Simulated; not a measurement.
Two members of one family (Tetramethylammonium salts), computed with an electronic-structure code in the gas phase. Binding counts from free atoms in the multiplicity of their measured ground term, without zero-point energy. A dash marks a value that wasn't run or was left out as unsound. The structures are stationary points that may keep the symmetry of their start. Remarks come from the PBE and PBE0 runs and from stability tests at other levels; not every state was tested. HOMO above LUMO (over both spins in singlets and doublets, within one spin in higher multiplets; at PBE or PBE0), or a gap under 0.15 eV within one spin, warns that the state may not be the lowest or that an electron is smeared out.

First: tetramethylammonium chloride (singlet, charge 0, PBE-D4/def2-SVP geometry).

```xyz
18

C    -1.551    0.338   -0.627
N    -0.196    0.042   -0.079
C    -0.293   -0.899    1.097
C     0.476    1.313    0.382
C     0.673   -0.601   -1.133
H    -2.168    0.807    0.161
H    -1.453    1.028   -1.486
H    -2.022   -0.607   -0.957
H    -0.768   -1.837    0.752
H     0.766   -1.062    1.441
H    -0.914   -0.418    1.876
H     0.566    1.994   -0.484
H    -0.151    1.772    1.169
H     1.484    0.995    0.777
H     0.761    0.099   -1.985
H     0.189   -1.541   -1.456
H     1.667   -0.785   -0.633
Cl    2.934   -0.639    1.188
```

```json
{"level": "PBE-D4/def2-SVP", "HOMO (eV)": "-3.91", "LUMO (eV)": "-0.44", "gap (eV)": "3.47", "vertical IE (eV)": "–", "binding per atom (eV)": "3.83"}
{"level": "PBE-D4/def2-TZVP", "HOMO (eV)": "-4.44", "LUMO (eV)": "-0.86", "gap (eV)": "3.58", "vertical IE (eV)": "8.01", "binding per atom (eV)": "3.81"}
{"level": "r2SCAN-D4/def2-TZVP", "HOMO (eV)": "-4.72", "LUMO (eV)": "-0.31", "gap (eV)": "4.41", "vertical IE (eV)": "–", "binding per atom (eV)": "3.74"}
{"level": "PBE0-D4/def2-SVP", "HOMO (eV)": "-5.22", "LUMO (eV)": "0.41", "gap (eV)": "5.62", "vertical IE (eV)": "–", "binding per atom (eV)": "3.78"}
{"level": "PBE0-D4/def2-TZVP", "HOMO (eV)": "-5.69", "LUMO (eV)": "-0.06", "gap (eV)": "5.63", "vertical IE (eV)": "8.01", "binding per atom (eV)": "3.75"}
```

Second: tetramethylammonium tetrafluoroborate (singlet, charge 0, PBE-D4/def2-SVP geometry).

```xyz
22

C     2.022    0.671   -0.985
N     0.732    0.247   -0.360
C    -0.241    1.398   -0.367
C     0.977   -0.189    1.064
C     0.145   -0.903   -1.142
H     2.431    1.532   -0.425
H     2.738   -0.172   -0.947
H     1.840    0.960   -2.036
H    -0.358    1.747   -1.409
H    -1.208    1.037    0.035
H     0.171    2.207    0.264
H     1.629   -1.080    1.047
H     1.477    0.642    1.595
H     0.001   -0.421    1.531
H     0.887   -1.720   -1.165
H    -0.071   -0.549   -2.166
H    -0.782   -1.230   -0.633
F    -1.888    0.202    1.983
B    -2.516   -0.849    1.239
F    -1.575   -1.923    1.152
F    -3.698   -1.249    1.819
F    -2.715   -0.358   -0.092
```

Question: What does the change do? Estimate second minus first.

Answer: 
```json
{"level": "PBE-D4/def2-SVP", "Δ HOMO (eV)": "-2.50", "Δ LUMO (eV)": "-0.41", "Δ gap (eV)": "2.09", "Δ vertical IE (eV)": "–", "Δ binding per atom (eV)": "0.43"}
{"level": "PBE-D4/def2-TZVP", "Δ HOMO (eV)": "-2.48", "Δ LUMO (eV)": "-0.33", "Δ gap (eV)": "2.15", "Δ vertical IE (eV)": "2.48", "Δ binding per atom (eV)": "0.39"}
{"level": "r2SCAN-D4/def2-TZVP", "Δ HOMO (eV)": "-2.69", "Δ LUMO (eV)": "-0.34", "Δ gap (eV)": "2.35", "Δ vertical IE (eV)": "–", "Δ binding per atom (eV)": "0.39"}
{"level": "PBE0-D4/def2-SVP", "Δ HOMO (eV)": "-3.42", "Δ LUMO (eV)": "-0.37", "Δ gap (eV)": "3.05", "Δ vertical IE (eV)": "–", "Δ binding per atom (eV)": "0.39"}
{"level": "PBE0-D4/def2-TZVP", "Δ HOMO (eV)": "-3.32", "Δ LUMO (eV)": "-0.29", "Δ gap (eV)": "3.04", "Δ vertical IE (eV)": "3.44", "Δ binding per atom (eV)": "0.37"}
```

Remarks: gap within one spin near zero at PBE or PBE0 (+1 doublet).

Wall-clock times with 18 to 22 atoms in the input: PBE-D4/def2-SVP single point (2 runs), 1.9 to 2.9 s each; PBE0-D4/def2-SVP single point (2 runs), 2.2 to 4.7 s each; PBE-D4/def2-TZVP single point (6 runs), 3.2 to 40 s each; r2SCAN-D4/def2-TZVP single point (2 runs), 6 to 14 s each; PBE-D4/def2-SVP relaxation (2 runs), 7.5 to 43 s each; PBE0-D4/def2-TZVP single point (7 runs), 4.9 s to 2.9 min each. They ran on 4 threads of Arm Neoverse V1 or Arm Neoverse V2. Launch command of the longest: `dft run in.yaml --threads 4 --pin off --events-out ev --progress --plain --max-ram 6963MiB`. Each time covers all that its run computed. The hosts were shared, and the program was a development build.
